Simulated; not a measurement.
Calculated with an electronic-structure code (gas phase, PBE0-D4/def2-TZVP geometries, no zero-point term in ΔE). CCSD(T)/CBS adds triple-zeta CCSD(T) − MP2 to the extrapolated MP2 energy (def2 sets, frozen cores). Functionals use def2-TZVPP. For Br outer-core shells are correlated without core-valence functions, which leaves a few kJ/mol of doubt a bond. Scalar relativity is left out up to krypton. Each species was taken in one conformer, which may not be the lowest.

Consider the ligand exchange at the Si–C bond: `[NH2][Al]([OH])[CH2][SiH3]` + `N[SiH](F)Br` → `F[SiH](Br)N[SiH3]` + `[CH3][Al]([NH2])[OH]`.

```tsv
species	PBE energy (Eh)
`[NH2][Al]([OH])[CH2][SiH3]`	-704.51923
`N[SiH](F)Br`	-3019.58004
`F[SiH](Br)N[SiH3]`	-3310.14349
`[CH3][Al]([NH2])[OH]`	-413.96976
```

(1) Work out ΔE.

Largest T1 diagnostic among the species: 0.011.

Results:

(1) ΔE = (-3310.14349) + (-413.96976) − (-704.51923) − (-3019.58004) = -0.01398 Eh = -36.7 kJ/mol. CCSD(T)/CBS gives -44.1 kJ/mol.

In def2-TZVPP, CCSD(T) changes the Hartree–Fock value by +8.5 kJ/mol (the triples alone add +1.1 kJ/mol) and MP2 changes it by +7.8 kJ/mol.

Wall times of runs on species here: CCSD(T)/def2-TZVPP single point (4 runs), 2.3 s to 5.1 min each. They ran on 2 to 4 threads of AMD EPYC 7R13 or Arm Neoverse V1 (where recorded), plus one NVIDIA H100 GPU for one of the runs. Some shared hosts and GPUs; development build.
